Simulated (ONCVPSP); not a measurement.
# Plane-wave convergence, ONCV potential for radium (Ra)

ONCVPSP 4.0.1 input, shortened (lines: element, Z, core and valence counts, functional; n l f; lmax; l rc ep ncon nbas qcut; lloc lpopt rc5 dvloc0; l nproj debl; icmod fcfact rcfact), revPBE, scalar-relativistic:

```
  Ra 88.00   13    3  -102130      upf
    1    0    2.00
    2    0    2.00
    2    1    6.00
    3    0    2.00
    3    1    6.00
    3    2   10.00
    4    0    2.00
    4    1    6.00
    4    2   10.00
    4    3   14.00
    5    0    2.00
    5    1    6.00
    5    2   10.00
    6    0    2.00
    6    1    6.00
    7    0    2.00
    2
    0    3.00    0.00    5    9    4.10
    1    2.05    0.00    3    8    4.50
    2    2.35    0.29    4    7    4.80
    4    5    1.30    2.00
    0    2    1.90
    1    2    0.60
    2    2    3.30
    3    4.50    1.40
```

In the p channel the program set the typed energies aside and used -0.609, 0.250 Ha. In the d channel the program set the typed energies aside and used 0.050, 3.350 Ha.

Question: For each optimised wave give the share of its norm inside rc, the residual kinetic energy above qcut (Ha) and the cutoffs (Ha) for errors of 10, 1, 0.1 and 0.01 mHa per electron.

Answer:

| wave | norm inside rc | residual KE | 10 mHa | 1 mHa | 0.1 mHa | 0.01 mHa |
| --- | --- | --- | --- | --- | --- | --- |
| 6s | 0.980 | 1.9e-05 | 4.0 | 6.1 | 7.4 | 12.4 |
| 7s | 0.111 | 1.7e-05 | 1.8 | 5.6 | 7.2 | 10.1 |
| 6p | 0.526 | 2.9e-04 | 6.0 | 8.7 | 21.8 | 63.6 |
| p projector 2 | 0.121 | 2.1e-04 | 4.8 | 8.4 | 12.1 | 39.4 |
| d projector 1 | 0.292 | 2.2e-05 | 2.5 | 3.5 | 6.6 | 25.5 |
| d projector 2 | 0.165 | 3.8e-03 | 8.6 | 34.4 | 43.1 | 57.0 |

The occupied waves need 8.7 Ha and 22 Ha for 1 and 0.1 mHa. The cutoffs count occupied waves only; projector 2 of the d channel, the hardest unoccupied one, needs 34 Ha at the loose tolerance. Note: ghosts flagged at negative energy: s at -97.6 eV; GHOST(+) flagged for p at 20.7 eV, d at 110.6 eV. A true bound ghost makes a file unfit for plane-wave use.

Timing: the ONCVPSP run behind this took 6.4 s of wall time on one thread (processor not recorded). The command was `oncvpsp.x < Ra.dat > Ra.out`.
